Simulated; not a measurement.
Q: Name a neutral molecule of B, C, P and H with LUMO energy (ωB97M-V/def2-TZVPP) between -0.40 and -0.10 eV and LUMO energy (B3LYP/def2-TZVPP) between -2.70 and -2.40 eV (PBE0-D4/def2-TZVP geometry).

A: `C#CBP` (-0.30 eV, -2.43 eV). Other molecules can fit too; these were computed, each in one conformer that needn't be the lowest.

B3LYP here is the variant with VWN-RPA as its local correlation; programs differ in this.

Wall time of a run on this molecule: PBE0-D4/def2-TZVP vibrational analysis, 94 s. It ran on 2 threads of Arm Neoverse V1. Shared host; development build.
